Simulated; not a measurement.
One change: `[ZnH][C]1=C[SiH2]1` becomes `SC1=C[SiH2]1`.

PBE0-D4/def2-TZVP geometries, multiplicity 1. Each molecule was computed in one conformer, which needn't be the lowest.

Scalar relativity is left out up to krypton.

```csv
property,`[ZnH][C]1=C[SiH2]1`
LUMO energy (ωB97M-V/def2-TZVPP) / eV,0.45
HOMO energy (PBE/def2-TZVPP) / eV,-5.53
LUMO energy (PBE0/def2-TZVPP) / eV,-1.21
size of the dipole moment (ωB97M-V/def2-TZVPP) / D,0.47
HOMO energy (ωB97M-V/def2-TZVPP) / eV,-8.55
HOMO–LUMO gap (ωB97M-V/def2-TZVPP) / eV,9.00
```

(1) Give the same properties after the change, and the shifts. (Best estimate.)

## Answers

(1) The program gave:
```tsv
property	`SC1=C[SiH2]1`	shift
LUMO energy (ωB97M-V/def2-TZVPP) / eV	1.39	0.94
HOMO energy (PBE/def2-TZVPP) / eV	-5.84	-0.31
LUMO energy (PBE0/def2-TZVPP) / eV	-0.38	0.83
size of the dipole moment (ωB97M-V/def2-TZVPP) / D	0.74	0.27
HOMO energy (ωB97M-V/def2-TZVPP) / eV	-8.95	-0.40
HOMO–LUMO gap (ωB97M-V/def2-TZVPP) / eV	10.34	1.34
```

With PBE0 the HOMO falls by 0.38 eV and the LUMO rises by 0.83 eV, so the gap widens by about 1.21 eV. PBE moves the HOMO by -0.31 eV and ωB97M-V by -0.40 eV. Dipoles are sizes alone; their direction can turn.

Positive LUMOs are unbound, so they and the gaps depend on the basis.

Wall times of runs on species here (8 atoms): PBE0-D4/def2-TZVPP single point (2 runs), 2.9 to 6 s each on 2 to 4 threads; B97M-V/def2-TZVPP single point, 15 s on 2 threads; PBE0-D4/def2-TZVP relaxation (2 runs), 26 to 44 s each on 2 to 4 threads; PBE0-D4/def2-TZVP vibrational analysis, 4.1 min on 2 threads. They ran on Arm Neoverse V1 or Intel Xeon at 2.5 GHz. The hosts were shared, and the program was a development build.
